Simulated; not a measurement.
Reactions of C2H7AlOS (`[AlH2][CH2]OCS`).

Computed with an electronic-structure code on PBE0-D4/def2-TZVP structures; ΔE is electronic, products minus reactants. CCSD(T)/CBS adds triple-zeta CCSD(T) − MP2 to the extrapolated MP2 energy (def2 sets, frozen cores). This one scheme is used for every species. DFT in def2-TZVPP. Elements past krypton have def2 core potentials. For Br, I outer-core shells are correlated without core-valence functions, which leaves a few kJ/mol of doubt a bond. Scalar relativity is left out up to krypton. Each species was taken in one conformer, which may not be the lowest.

| reaction | HF/CBS(def2) (eV) | MP2/CBS(def2) (eV) | PBE0-D4 (eV) |
| --- | --- | --- | --- |
| `[AlH2][CH2]OCS` + HBr → `[AlH2][Br]` + `COCS` | -2.15 | -2.00 | -1.92 |
| `[AlH2][CH2]OCS` + `OC(F)F` → `O[C](F)(F)[AlH2]` + `COCS` | 0.16 | 0.14 | 0.14 |
| `[AlH2][CH2]OCS` + `CCF` → `C[CH](F)[AlH2]` + `COCS` | 0.20 | 0.19 | 0.17 |
| `[AlH2][CH2]OCS` + `BBO` → `BB[O][AlH2]` + `COCS` | -1.85 | -1.66 | -1.55 |
| `[AlH2][CH2]OCS` + `OP[SiH3]` → `O[P]([AlH2])[SiH3]` + `COCS` | -0.59 | -0.66 | -0.73 |
| `[AlH2][CH2]OCS` + `CI` → `[AlH2][CH2]CI` + `OCS` | -0.37 | -0.52 | -0.42 |
| `[AlH2][CH2]OCS` + `FC1O[SiH2][SiH2]1` → `[AlH2][CH]1O[SiH2][SiH2]1` + `FCOCS` | -0.19 | -0.19 | -0.16 |
| `[AlH2][CH2]OCS` + SiH₄ → `[AlH2][SiH3]` + `COCS` | -0.22 | -0.13 | -0.31 |
| `[AlH2][CH2]OCS` + dimethylamine → `CN(C)[CH2][AlH2]` + `OCS` | -0.01 | -0.19 | -0.11 |

(1) Give the CCSD(T)/CBS values in the same order. (Best estimate.)

Largest T1 diagnostic: 0.014, for `O[P]([AlH2])[SiH3]`.

Answers

(1) The calculation gave: -1.95, 0.12, 0.18, -1.63, -0.65, -0.45, -0.17, -0.20, -0.14 eV.

Wall-clock times of runs on species here (2 to 15 atoms): PBE0-D4/def2-TZVPP single point (22 runs), 0.45 to 6 s each; PBE0-D4/def2-TZVP vibrational analysis (17 runs), 3.5 s to 5.3 min each. They ran on 2 to 4 threads of various AMD EPYC, Arm Neoverse and Intel Xeon processors (where recorded). Some hosts were shared, and the program was a development build.
